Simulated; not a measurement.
The curium ion Cm2+, configuration [Rn] 5f8 (the NIST ground configuration).

Calculated with a radial shooting solver on a logarithmic mesh with Libxc functionals: scalar-relativistic Kohn-Sham, BLYP, spin-unpolarised, spherical densities, point nucleus.

Energy parts (Ry):
| part | energy |
|---|---|
| total | -62452.8775 |
| kinetic | 75035.7737 |
| electron-nucleus | -159465.1148 |
| Hartree | 22998.9591 |
| exchange-correlation | -1022.4956 |

Orbitals (lengths in bohr, moments of r in powers of bohr; <r^-3> diverges for s and p1/2; r(max) is where P^2 peaks; r(90%) holds 90 % of the orbital's charge):
| orbital | occ. | eigenvalue (Ry) | <r^-3> | r(max) | r(90%) |
|---|---|---|---|---|---|
| 1s | 2 | -9481.730 | - | 0.007486 | 0.0238 |
| 2s | 2 | -1803.009 | - | 0.04511 | 0.0840 |
| 2p | 6 | -1472.603 | 57130 | 0.03909 | 0.0830 |
| 3s | 2 | -462.0881 | - | 0.1281 | 0.204 |
| 3p | 6 | -371.3933 | 14090 | 0.1321 | 0.215 |
| 3d | 10 | -298.3218 | 1502 | 0.1082 | 0.203 |
| 4s | 2 | -121.3213 | - | 0.2846 | 0.427 |
| 4p | 6 | -91.78016 | 3791 | 0.3065 | 0.467 |
| 4d | 10 | -63.99507 | 371.3 | 0.3092 | 0.495 |
| 4f | 14 | -35.18919 | 84.52 | 0.2663 | 0.505 |
| 5s | 2 | -28.14827 | - | 0.5846 | 0.864 |
| 5p | 6 | -18.82564 | 942.2 | 0.6523 | 0.984 |
| 5d | 10 | -9.54662 | 76.39 | 0.7317 | 1.17 |
| 6s | 2 | -4.88230 | - | 1.236 | 1.93 |
| 6p | 6 | -2.72059 | 142.2 | 1.498 | 2.47 |
| 5f | 8 | -1.22708 | 8.047 | 0.9259 | 2.08 |
| 7s | 0 | -1.11775 | - | 3.066 | 4.83 |
| 6d | 0 | -0.97180 | 4.854 | 2.232 | 4.18 |

The highest occupied level is 5f at -16.695 eV. Summed over all electrons, <r^2> = 55.76 bohr^2, which gives a Langevin (diamagnetic) susceptibility term of -44.2 x 10^-6 cm^3/mol. The density falls to 0.001 e/bohr^3 at r = 3.68 bohr.

Run time: the calculation behind this took 0.23 s of wall time on one thread (processor not recorded).
